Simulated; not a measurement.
Relaxation of C₂H₇BrClGa (12 atoms, charge 0, multiplicity 1), to a largest force component of 0.03 eV/Å in at most 50 steps.

Method: RKS PBE/def2-SVP.

```xyz
12
Properties=species:S:1:pos:R:3
Ga 0.032 0.695 -0.597
Cl -0.065 -0.207 2.717
C 1.831 0.019 -1.019
H 1.841 -1.087 -1.093
H 2.142 0.441 -1.997
H 2.560 0.350 -0.255
C -1.794 0.053 -0.951
H -1.932 -0.957 -0.516
H -2.543 0.744 -0.523
H -1.952 -0.018 -2.047
Br 0.096 2.897 0.382
H -0.024 1.110 2.464
```

Task: Where does it end, and by what steps?

Result: It converged. After 13 steps the energy has fallen by 0.126 eV; H12 moved furthest, 0.48 Å.

| step | energy less start (eV) | largest force component (eV/Å) | accepted |
| --- | --- | --- | --- |
| 0 | 0.0000 | 0.865 | yes |
| 1 | -0.0703 | 0.151 | yes |
| 2 | -0.0936 | 0.341 | yes |
| 3 | -0.1064 | 0.332 | yes |
| 4 | -0.1158 | 0.159 | yes |
| 5 | -0.1193 | 0.074 | yes |
| 6 | -0.1212 | 0.055 | yes |
| 7 | -0.1222 | 0.089 | yes |
| 8 | -0.1229 | 0.114 | yes |
| 9 | -0.1237 | 0.118 | yes |
| 10 | -0.1245 | 0.112 | yes |
| 11 | -0.1246 | 0.131 | yes |
| 12 | -0.1249 | 0.121 | yes |
| 13 | -0.1262 | 0.014 | yes |

```xyz
12
Properties=species:S:1:pos:R:3
Ga 0.019 0.571 -0.416
Cl 0.010 -0.017 2.300
C 1.828 -0.034 -0.900
H 1.869 -1.137 -0.998
H 2.110 0.417 -1.874
H 2.562 0.296 -0.140
C -1.810 0.022 -0.894
H -1.909 -1.081 -0.880
H -2.543 0.467 -0.195
H -2.040 0.382 -1.918
Br 0.061 2.849 0.453
H 0.033 1.307 2.027
```

Whether the end is a true minimum wasn't checked by a vibrational analysis.

The run took 28 s on 4 threads of Arm Neoverse V2 (shared host), peak memory 0.22 GiB.
